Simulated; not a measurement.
Results of a calculation; reference values are marked as such.
Trend from Ti4+ to Rf4+: ionisation energy by Delta-SCF between NIST ground configurations, and size. Level of theory: scalar-relativistic Kohn-Sham, PBE, spin-polarised, spherical densities, finite nucleus; open shells are filled with parallel spins first (spin-orbit coupling, left out, can overturn this in heavy ions); Fermi nuclear charge, rms radius of each element as measured or else 0.836 A^(1/3) + 0.57 fm (a radial shooting solver on a logarithmic mesh with Libxc functionals).

species  configuration  IE (eV)  NIST (eV)       kind  -e(HOMO) (eV)  outermost  <r> outermost (bohr)  r at 0.001 e/bohr^3 (bohr)
Ti4+              [Ar]   99.339      99.30       exp.    89.413 (3p)         3p                  1.03                        2.52
Zr4+              [Kr]   80.633      80.35  semi-emp.    72.801 (4p)         4p                  1.32                        2.89
Hf4+         [Xe] 4f14   69.494      68.37  semi-emp.    57.920 (4f)         5p                  1.30                        2.88
Rf4+         [Rn] 5f14   65.644         64     theory    56.286 (5f)         6p                  1.42                        3.05

Reference values: NIST Atomic Spectra Database (exp. = measured, semi-emp. = semi-empirical, theory = theoretical value adopted there). Open shells are spherical and high-spin; term and fine-structure splittings are not resolved. Spin-orbit splitting is averaged out at the scalar-relativistic level.

Cost: 8 timed runs behind this needed 0.09 to 0.33 s of wall time each (median 0.19 s), on one thread (processor not recorded).
